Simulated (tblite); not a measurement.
Species: hexafluorobenzene, C6F6.
Atom-mapped SMILES: `[F:1][c:2]1[c:3]([F:4])[c:5]([F:6])[c:7]([F:8])[c:9]([F:10])[c:11]1[F:12]`

Method: GFN2-xTB as coded in tblite; computed harmonic values from a numerical Hessian at the method's own geometry, unscaled. This tight-binding method is rough: wavenumbers can miss measured ones by several per cent, in bad cases by 10 to 20.

Harmonic wavenumbers (cm⁻¹): 117.7, 117.8, 172.0, 211.3, 236.6, 236.6, 245.0, 302.9, 303.0, 406.8, 406.9, 409.8, 409.9, 560.3, 571.5, 579.3, 579.3, 613.4, 726.2, 974.6, 974.7, 1125.7, 1125.9, 1227.6, 1286.1, 1472.4, 1476.9, 1477.3, 1561.9, 1562.0.

A = 1027, B = 1026, C = 513.3 MHz; mass 185.990 u (most abundant isotopes); point group D6h, symmetry number 12.

Task: Zero-point energy?

Result: Half the sum of the wavenumbers: 10736 cm⁻¹ = 128.43 kJ/mol.

Task: Entropy at 298.15 K, 1 bar (ideal gas, RRHO, classical rotation)?

Result: Translation 174.03, rotation 108.06, vibration 108.02: S = 390.1 J/(mol K).

Task: And Cp and H(298.15 K) − H(0)?

Result: Cp = 159.77 J/(mol K), of which vibrations give 126.51 (their classical limit is 30 R = 249.4); H(298.15 K) − H(0) = 28.90 kJ/mol without the zero-point energy, 18.98 from vibrations.

Task: Which modes carry the vibrational entropy at 298.15 K?

Result: 117.7 cm⁻¹: 13.13; 117.8 cm⁻¹: 13.12; 172.0 cm⁻¹: 10.10; 211.3 cm⁻¹: 8.50; 236.6 cm⁻¹: 7.65; 236.6 cm⁻¹: 7.65 J/(mol K); the other 24 give 47.87 together.

Task: Blend soft modes into free rotors: weight 1/[1 + (100 cm⁻¹/ν̃)⁴] for the oscillator and the rest for a rotor with moment μB/(μ + B), μ = h/(8π²ν), B = 10⁻⁴⁴ kg m². What vibrational entropy results?

Result: 106.87 J/(mol K) in place of 108.02, which changes −T·S at 298.15 K by +0.34 kJ/mol.

Task: What must be added to the electronic energy to get the Gibbs energy at 298.15 K and 1 bar?

Result: ZPE + [H(298.15 K) − H(0)] − T·S = 128.43 + 28.90 − 116.31 = 41.02 kJ/mol.

Hindered rotation and anharmonicity are outside this model.

Run time: the GFN2-xTB harmonic vibrations run behind this (12 atoms in its input) took 0.42 s of wall time on 2 threads of Intel Xeon Platinum 8581C. The host was shared, so the time is rough.
